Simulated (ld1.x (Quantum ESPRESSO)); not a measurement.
# francium: excitation energies, all-electron against PAW

Fr (Z = 87), PAW, made with ld1.x (Quantum ESPRESSO) 7.5 (LDA (PZ), scalar-relativistic). Core [Xe] 4f14 5d10, reference 6s2 6p6 6d0 7s1 7p0. Waves: 6s (bound): rcut 2.75, rcutus 3.10 bohr; 7s (bound): rcut 2.75, rcutus 3.10 bohr; 6p (bound): rcut 3.40, rcutus 4.10 bohr; 7p (bound, empty): rcut 3.40, rcutus 4.10 bohr; 6d (bound, empty): rcut 4.20, rcutus 4.75 bohr; 6d channel at 2.65 Ry: rcut 4.20, rcutus 4.75 bohr; 5f channel at 0.15 Ry: rcut 3.65, rcutus 4.60 bohr; 5f channel at 2.25 Ry: rcut 3.65, rcutus 4.60 bohr. Local part: all-electron potential smoothed inside 2.90 bohr (lloc = -2). Core correction: Bessel-smoothed model core inside 2.50 bohr. Augmentation charge: PSQ, inside the norm-conserving radii.

Energies are relative to the spin-unpolarised reference configuration 6s2 6p6 6d0 7s1 7p0; without spin polarisation the order of configurations can differ from experiment. Not all tests gave a result: test run stopped at test 4 of 9 (negative rho).

Its overlap operator is not positive definite in a basis up to 400 Ry (lowest eigenvalue p -0.25), so the file is unfit for use: the generalised eigenproblem breaks down once the basis is large enough, and its test numbers describe a broken file.

```json
{"valence configuration": "6s2 6p6 6d0 7s0 7p0", "charge": "+1", "ΔE all-electron (eV)": "4.193", "error AE − PS (meV)": "+1.1"}
{"valence configuration": "6s2 6p6 6d0 7s0.5 7p0", "charge": "+0.5", "ΔE all-electron (eV)": "1.627", "error AE − PS (meV)": "+0.2"}
{"valence configuration": "6s2 6p6 6d0 7s0 7p1", "charge": "0", "ΔE all-electron (eV)": "1.731", "error AE − PS (meV)": "+15"}
```

The ghost test of this file was not conclusive.

Run time: the calculation behind this took 3.5 s (wall time) on one thread (processor not recorded).
